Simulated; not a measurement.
Reactions of B$_{2}$FH$_{5}$OSi, SMILES `B[SiH2]OBF`.

Calculated with an electronic-structure code (gas phase, PBE0-D4/def2-TZVP geometries, no zero-point term in ΔE). CBS: MP2 limit from def2 TZ/QZ plus the TZ coupled-cluster correction, frozen cores. This one scheme is used for every species, atoms too. Functionals use def2-TZVPP. B3LYP here is the variant with VWN-RPA as its local correlation; programs differ in this. No spin–orbit coupling; open shells (•) take unrestricted orbitals. Spin–orbit coupling would lower the free atoms: a little for B, F, O, Si. Elements past krypton have def2 core potentials. For Br, In, Se, Te outer-core shells are correlated without core-valence functions, so the limit isn't a true one: a few kJ/mol of doubt a bond, and 10 to 20 or more in all where bonds break to atoms. Scalar relativity is left out up to krypton. Each species was taken in one conformer, which may not be the lowest. Close contacts that the SMILES don't draw, and that count in the energies: H···Al 1.92 Å in `B[S][Al]([F])[F]`.

```
                                                            reaction  HF/CBS(def2) (kcal/mol)  MP2/CBS(def2) (kcal/mol)  B3LYP-D4 (kcal/mol)  CCSD(T)/CBS(def2) (kcal/mol)
                 `B[SiH2]OBF` + `NC[TeH]` → `BNC[TeH]` + `FBO[SiH3]`                    -42.9                     -46.3                -45.2                         -44.3
                             `B[SiH2]OBF` + H₂O → `O[SiH2]OBF` + BH₃                    -35.9                     -32.1                -30.5                         -30.0
                         `B[SiH2]OBF` + `C=N` → `B[SiH2]C=N` + `OBF`                     28.4                      23.0                 22.4                          22.6
                           `B[SiH2]OBF` + `BO` → `BO[SiH2]B` + `OBF`                      0.9                       0.8                  0.9                           0.9
`B[SiH2]OBF` + `[F][Al]([F])[SH]` → `B[S][Al]([F])[F]` + `FBO[SiH3]`                    -22.6                     -31.5                -26.7                         -29.2
                          `B[SiH2]OBF` → 2 B• + F• + 5 H• + O• + Si•                    695.8                     910.3                894.9                         891.5
                            `B[SiH2]OBF` + HBr → `B[SiH2]Br` + `OBF`                     -0.2                      -3.7                 -1.7                          -2.7
            `B[SiH2]OBF` + `[OH][InH2]` → `FB[O][InH2]` + `B[SiH2]O`                     -3.4                      -5.0                 -3.8                          -5.1
                         `B[SiH2]OBF` + `CBr` → `B[SiH2]CBr` + `OBF`                     27.8                      21.3                 22.5                          21.4
                    `B[SiH2]OBF` + `C[SeH]` → `C[Se]BF` + `B[SiH2]O`                     25.2                      17.4                 19.8                          18.3
```

Largest T1 diagnostic: 0.017, for `[OH][InH2]`.

Wall times of runs on species here (2 to 10 atoms): PBE0-D4/def2-TZVPP single point (23 runs), 0.2 to 5 s each on 2 to 4 threads; B3LYP-D4/def2-TZVPP single point (23 runs), 0.25 to 8.5 s each on 2 to 4 threads; PBE0-D4/def2-TZVP relaxation (23 runs), 0.8 to 77 s each on 2 to 4 threads; CCSD(T)/def2-TZVPP single point (23 runs), 0.3 s to 2.9 min each on 2 to 4 threads, plus one NVIDIA H100 GPU for one of the runs; PBE0-D4/def2-TZVP vibrational analysis (21 runs), 0.8 s to 3.1 min each on 2 to 4 threads. They ran on various AMD EPYC, Arm Neoverse and Intel Xeon processors (where recorded). Some hosts and some GPUs were shared, and the program was a development build.
